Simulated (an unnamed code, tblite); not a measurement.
Cost and result up the ladder for `Cc1cc(-c2sc(-c3sc(N(C)C)cc3C)cc2C)sc1C#N` (41 atoms). The state is a singlet with charge 0. Geometry: r2SCAN-D4/def2-SVP.

```tsv
atom	x (Å)	y (Å)	z (Å)
C1	-6.6660	-0.8038	0.1390
C2	-5.3985	-1.3662	-0.4233
C3	-4.1125	-0.8250	-0.2060
C4	-3.0740	-1.5189	-0.8294
C5	-1.6714	-1.2148	-0.7836
S6	-1.1472	0.1545	0.1767
C7	0.5326	-0.0971	-0.2318
C8	1.5875	0.7335	0.2688
S9	3.2458	0.3008	-0.1431
C10	3.8869	1.6604	0.7457
N11	5.2328	1.9007	0.7748
C12	5.7092	2.9319	1.6725
C13	6.1502	0.8713	0.3370
C14	2.8620	2.3869	1.3433
C15	1.5665	1.8758	1.0715
C16	0.3214	2.5115	1.6116
C17	0.6453	-1.2028	-1.0739
C18	-0.5749	-1.8398	-1.3903
C19	-0.6575	-3.0419	-2.2806
S20	-3.7113	-2.8882	-1.7089
C21	-5.3452	-2.5034	-1.2311
C22	-6.4240	-3.3021	-1.6560
N23	-7.3254	-3.9616	-2.0041
H24	-6.6444	-0.8163	1.2409
H25	-6.8016	0.2444	-0.1722
H26	-7.5419	-1.3783	-0.1931
H27	-3.9367	0.0676	0.3994
H28	5.5622	2.6698	2.7396
H29	5.1825	3.8799	1.4774
H30	6.7800	3.0974	1.4942
H31	7.1589	1.2968	0.2502
H32	6.1875	0.0053	1.0278
H33	5.8558	0.5010	-0.6588
H34	3.0301	3.2660	1.9660
H35	-0.2272	1.8290	2.2827
H36	0.5673	3.4195	2.1804
H37	-0.3757	2.7943	0.8050
H38	1.6074	-1.5462	-1.4621
H39	-1.0764	-3.9144	-1.7515
H40	0.3410	-3.3185	-2.6476
H41	-1.3014	-2.8587	-3.1570
```

The unnamed code on 2 threads of AMD EPYC 7R13 on a shared host and a share (18 GiB) of an NVIDIA H100 80GB HBM3; xTB runs through tblite. Times are rough, summed over both states, and most runs start from the orbitals of an earlier one. PBE0-D4/def2-TZVP serves as the yardstick here, not as an exact answer. The other state is a triplet.

The xTB rows come from tblite. Single mean-field runs in def2-TZVP are fitted with def2-universal-jkfit.

xTB has no spin-polarisation term.

```tsv
level	functions	wall time	vertical triplet (eV)	difference from PBE0-D4/def2-TZVP (eV)
GFN2-xTB	125	-	1.73	-0.11
GFN1-xTB	143	-	1.77	-0.07
PBE0-D4/def2-TZVP (with forces)	839	30 s	1.84	0.00
PBE-D4/def2-TZVP (with forces)	839	32 s	1.72	-0.13
```
